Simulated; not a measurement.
Input (PBE-QIDH/def2-TZVPD):

Input:
```yaml
crystal:
  periodic: [false, false, false]
  atoms:
    - {symbol: F, position_ang: [-1.62769056, -0.22072589, 0.95014149]}
    - {symbol: C, position_ang: [-0.97621898, -0.13821909, -0.26574330]}
    - {symbol: C, position_ang: [0.50420982, -0.17088168, -0.05112562]}
    - {symbol: F, position_ang: [1.01849757, 0.86743295, 0.60231900]}
    - {symbol: F, position_ang: [1.20596622, -0.42042628, -1.15907114]}
    - {symbol: H, position_ang: [-1.27436054, 0.80143614, -0.74783434]}
    - {symbol: H, position_ang: [-1.26454338, -0.98335869, -0.89145628]}
basis:
  gaussian:
    orbitals: def2-TZVPD
hamiltonian:
  xc: {name: PBE-QIDH}
magnetization: {spin_polarized: true, initial_magnetization: 1}
correlation: {electrons: outside_noble_gas}
```

End of the output:

```
integrals: 0.34 GiB planned
1412 factors; integrals over basis functions are off by at most 6.1e-4 eV
0.34 GiB of the device are held for the grids
1.01 GiB of device memory are held for the factors and their scratch space
mean field: 1.67 GiB planned
mean field evaluation 1: about -10235.2691 eV, gradient 2.4e1 eV
mean field evaluation 2: about -10235.3398 eV, gradient 2.4e1 eV
mean field evaluation 4: about -10237.4555 eV, gradient 2.9e0 eV
mean field evaluation 8: about -10237.5233 eV, gradient 4.0e-1 eV
mean field evaluation 16: about -10237.5258 eV, gradient 1.5e-3 eV
mean field -10237.52576672 eV, -376.2221326829 hartree, gradient 6.5e-6 eV, S^2 0.754828; 0 other end points of the search recorded, 0 dependent functions left out
5 core orbitals not correlated
reference -10237.52578328 eV, -376.2221332913 hartree; 16, 15 occupied and 191, 192 virtual orbitals, 1412 factors
second order -31.58870782 eV of doubles, -0.00000000 eV of singles
Total energy: -10248.05535255 eV, -376.6090878249 hartree
```
